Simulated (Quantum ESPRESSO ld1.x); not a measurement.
The run below uses ld1.x (Quantum ESPRESSO 7.5).

```
 &input
    zed=96.0,
    iswitch=1,
    rel=2,
    dft='PBE',
    config='[Rn] 5f6 7s0 6d0',
    rel_dist='energy',
    verbosity='high',
    lsmall=.true.,
    prefix='ld1',
    max_out_wfc=37,
    file_charge='ld1.rho',
 /
```

Command: `OMP_NUM_THREADS=1 ld1.x < ld1.in > ld1.out`

It prints (banner and zero overlaps left out):

```
     Program LD1 v.7.5 starts

     --------------------------- All-electron run ----------------------------

     dirac relativistic calculation

     atomic number is 96.00
     dft =PBE   lsd =0 sic =0 latt =0  beta=0.20 tr2=1.0E-14
     Exchange-correlation= PBE
                           (   1   4   3   4   0   0   0)
     mesh =2147 r(mesh) =  99.84828 a.u. xmin = -8.00 dx = 0.00800
     1 Ry =  13.60569312 eV, c = 137.03599908

     n l j   nl                  e(Ry)          e(Ha)          e(eV)
     Spin orbit split results
     1 0 0.5 1S 1( 2.00)   -9458.004274952   -4729.002137476-128682.7037210
     2 0 0.5 2S 1( 2.00)   -1797.942215796    -898.971107898 -24462.2500410
     2 1 0.5 2P 1( 2.00)   -1735.367119711    -867.683559855 -23610.8724865
     2 1 1.5 2P 1( 4.00)   -1386.648024193    -693.324012096 -18866.3074868
     3 0 0.5 3S 1( 2.00)    -462.403988641    -231.201994321  -6291.3267683
     3 1 0.5 3P 1( 2.00)    -434.105577818    -217.052788909  -5906.3072748
     3 1 1.5 3P 1( 4.00)    -352.845302977    -176.422651489  -4800.7049122
     4 0 0.5 4S 1( 2.00)    -123.120701553     -61.560350777  -1675.1424824
     4 1 0.5 4P 1( 2.00)    -110.239227627     -55.119613814  -1499.8811012
     4 1 1.5 4P 1( 4.00)     -88.596431914     -44.298215957  -1205.4158644
     3 2 1.5 3D 1( 4.00)    -309.098549324    -154.549274662  -4205.5000069
     3 2 2.5 3D 1( 6.00)    -293.043985401    -146.521992701  -3987.0665369
     5 0 0.5 5S 1( 2.00)     -30.328365163     -15.164182582   -412.6384293
     5 1 0.5 5P 1( 2.00)     -25.173370044     -12.586685022   -342.5011477
     5 1 1.5 5P 1( 4.00)     -19.779760908      -9.889880454   -269.1173570
     4 2 1.5 4D 1( 4.00)     -68.421271923     -34.210635961   -930.9188289
     4 2 2.5 4D 1( 6.00)     -64.505342315     -32.252671157   -877.6398923
     6 0 0.5 6S 1( 2.00)      -6.923020751      -3.461510375    -94.1924958
     5 2 1.5 5D 1( 4.00)     -12.273706521      -6.136853260   -166.9922844
     5 2 2.5 5D 1( 6.00)     -11.466157350      -5.733078675   -156.0050182
     4 3 2.5 4F 1( 6.00)     -37.945004793     -18.972502396   -516.2680908
     4 3 3.5 4F 1( 8.00)     -36.887664947     -18.443832473   -501.8822493
     6 1 0.5 6P 1( 2.00)      -5.353392493      -2.676696247    -72.8366154
     6 1 1.5 6P 1( 4.00)      -4.395565370      -2.197782685    -59.8047135
     5 3 2.5 5F 1( 6.00)      -3.401977987      -1.700988993    -46.2862685
     5 3 3.5 5F 1( 0.00)      -3.290399309      -1.645199655    -44.7681633
     7 0 0.5 7S 1( 0.00)      -2.375325894      -1.187662947    -32.3179552
     6 2 1.5 6D 1( 0.00)      -2.560315320      -1.280157660    -34.8348645
     6 2 2.5 6D 1( 0.00)      -2.468148126      -1.234074063    -33.5808660
     Averaged results
     1 0     1S 1( 2.00)   -9458.004274952   -4729.002137476-128682.7037210
     2 0     2S 1( 2.00)   -1797.942215796    -898.971107898 -24462.2500410
     2 1     2P 1( 6.00)   -1502.887722699    -751.443861349 -20447.8291534
     3 0     3S 1( 2.00)    -462.403988641    -231.201994321  -6291.3267683
     3 1     3P 1( 6.00)    -379.932061258    -189.966030629  -5169.2390331
     4 0     4S 1( 2.00)    -123.120701553     -61.560350777  -1675.1424824
     4 1     4P 1( 6.00)     -95.810697152     -47.905348576  -1303.5709433
     3 2     3D 1(10.00)    -299.465810970    -149.732905485  -4074.4399249
     5 0     5S 1( 2.00)     -30.328365163     -15.164182582   -412.6384293
     5 1     5P 1( 6.00)     -21.577630620     -10.788815310   -293.5786205
     4 2     4D 1(10.00)     -66.071714158     -33.035857079   -898.9514669
     6 0     6S 1( 2.00)      -6.923020751      -3.461510375    -94.1924958
     5 2     5D 1(10.00)     -11.789177018      -5.894588509   -160.3999247
     4 3     4F 1(14.00)     -37.340810595     -18.670405297   -508.0476099
     6 1     6P 1( 6.00)      -4.714841078      -2.357420539    -64.1486808
     5 3     5F 1( 6.00)      -3.338218743      -1.669109371    -45.4187798
     7 0     7S 1( 0.00)      -2.375325894      -1.187662947    -32.3179552
     6 2     6D 1( 0.00)      -2.505015004      -1.252507502    -34.0824654

     final scf error:  6.5E-15 reached in  35 iterations

     Etot =  -62727.513392 Ry,  -31363.756696 Ha, -853451.297576 eV

     Ekin =   79004.894124 Ry,   39502.447062 Ha, 1074916.344661 eV
     Encl = -163641.623850 Ry,  -81820.811925 Ha,-2226457.716256 eV
     Eh   =   22943.788189 Ry,   11471.894095 Ha,  312166.141184 eV
     Exc  =   -1034.571854 Ry,    -517.285927 Ha,  -14076.067165 eV

     normalization and overlap integrals

     s(1S/1S) =  1.000000  <r> =   0.0128  <r2> =    0.0002  r(max) =   0.0075
     LC norm =  0.85868439 + SC norm =  0.14131561 =  1.00000000
     s(2S/2S) =  1.000000  <r> =   0.0528  <r2> =    0.0034  r(max) =   0.0450
     LC norm =  0.96642363 + SC norm =  0.03357637 =  1.00000000
     s(2P/2P) =  1.000000  <r> =   0.0425  <r2> =    0.0023  r(max) =   0.0327
     LC norm =  0.96631349 + SC norm =  0.03368651 =  1.00000000
     s(2P/2P) =  1.000000  <r> =   0.0533  <r2> =    0.0035  r(max) =   0.0416
     LC norm =  0.97206038 + SC norm =  0.02793962 =  1.00000000
     s(3S/3S) =  1.000000  <r> =   0.1378  <r2> =    0.0219  r(max) =   0.1284
     LC norm =  0.98840831 + SC norm =  0.01159169 =  1.00000000
     s(3P/3P) =  1.000000  <r> =   0.1292  <r2> =    0.0196  r(max) =   0.1186
     LC norm =  0.98846083 + SC norm =  0.01153917 =  1.00000000
     s(3P/3P) =  1.000000  <r> =   0.1486  <r2> =    0.0257  r(max) =   0.1369
     LC norm =  0.99015582 + SC norm =  0.00984418 =  1.00000000
     s(4S/4S) =  1.000000  <r> =   0.2984  <r2> =    0.1007  r(max) =   0.2858
     LC norm =  0.99572378 + SC norm =  0.00427622 =  1.00000000
     s(4P/4P) =  1.000000  <r> =   0.2961  <r2> =    0.1000  r(max) =   0.2813
     LC norm =  0.99583076 + SC norm =  0.00416924 =  1.00000000
     s(4P/4P) =  1.000000  <r> =   0.3337  <r2> =    0.1265  r(max) =   0.3172
     LC norm =  0.99648194 + SC norm =  0.00351806 =  1.00000000
     s(3D/3D) =  1.000000  <r> =   0.1278  <r2> =    0.0192  r(max) =   0.1060
     LC norm =  0.99026145 + SC norm =  0.00973855 =  1.00000000
     s(3D/3D) =  1.000000  <r> =   0.1334  <r2> =    0.0208  r(max) =   0.1103
     LC norm =  0.99067247 + SC norm =  0.00932753 =  1.00000000
     s(5S/5S) =  1.000000  <r> =   0.6134  <r2> =    0.4207  r(max) =   0.5872
     LC norm =  0.99856586 + SC norm =  0.00143414 =  1.00000000
     s(5P/5P) =  1.000000  <r> =   0.6349  <r2> =    0.4527  r(max) =   0.6015
     LC norm =  0.99866681 + SC norm =  0.00133319 =  1.00000000
     s(5P/5P) =  1.000000  <r> =   0.7142  <r2> =    0.5725  r(max) =   0.6728
     LC norm =  0.99890043 + SC norm =  0.00109957 =  1.00000000
     s(4D/4D) =  1.000000  <r> =   0.3287  <r2> =    0.1245  r(max) =   0.3047
     LC norm =  0.99669591 + SC norm =  0.00330409 =  1.00000000
     s(4D/4D) =  1.000000  <r> =   0.3397  <r2> =    0.1327  r(max) =   0.3146
     LC norm =  0.99684942 + SC norm =  0.00315058 =  1.00000000
     s(6S/6S) =  1.000000  <r> =   1.3253  <r2> =    1.9570  r(max) =   1.2259
     LC norm =  0.99963402 + SC norm =  0.00036598 =  1.00000000
     s(5D/5D) =  1.000000  <r> =   0.7879  <r2> =    0.7045  r(max) =   0.7172
     LC norm =  0.99910332 + SC norm =  0.00089668 =  1.00000000
     s(5D/5D) =  1.000000  <r> =   0.8150  <r2> =    0.7538  r(max) =   0.7406
     LC norm =  0.99915435 + SC norm =  0.00084565 =  1.00000000
     s(4F/4F) =  1.000000  <r> =   0.3250  <r2> =    0.1232  r(max) =   0.2639
     LC norm =  0.99719106 + SC norm =  0.00280894 =  1.00000000
     s(4F/4F) =  1.000000  <r> =   0.3303  <r2> =    0.1271  r(max) =   0.2681
     LC norm =  0.99725421 + SC norm =  0.00274579 =  1.00000000
     s(6P/6P) =  1.000000  <r> =   1.4573  <r2> =    2.3752  r(max) =   1.3280
     LC norm =  0.99969883 + SC norm =  0.00030117 =  1.00000000
     s(6P/6P) =  1.000000  <r> =   1.6651  <r2> =    3.0969  r(max) =   1.5093
     LC norm =  0.99976797 + SC norm =  0.00023203 =  1.00000000
     s(5F/5F) =  1.000000  <r> =   1.1407  <r2> =    1.5496  r(max) =   0.9045
     LC norm =  0.99954898 + SC norm =  0.00045102 =  1.00000000
     s(5F/5F) =  1.000000  <r> =   1.1667  <r2> =    1.6225  r(max) =   0.9191
     LC norm =  0.99956696 + SC norm =  0.00043304 =  1.00000000
     s(7S/7S) =  1.000000  <r> =   2.8705  <r2> =    9.1116  r(max) =   2.7065
     LC norm =  0.99991104 + SC norm =  0.00008896 =  1.00000000
     s(6D/6D) =  1.000000  <r> =   2.1697  <r2> =    5.2981  r(max) =   1.9034
     LC norm =  0.99986583 + SC norm =  0.00013417 =  1.00000000
     s(6D/6D) =  1.000000  <r> =   2.2446  <r2> =    5.6646  r(max) =   1.9653
     LC norm =  0.99987424 + SC norm =  0.00012576 =  1.00000000

     LC charge = 91.16506176 + SC charge =  0.83493824 = 92.00000000

     ------------------------ End of All-electron run ------------------------
```

Run on one thread of a shared host, so times are rough (Intel(R) Xeon(R) Processor @ 2.60GHz): 0.79 s of CPU time, 2.5 s wall, 35 iterations on 2147 mesh points.
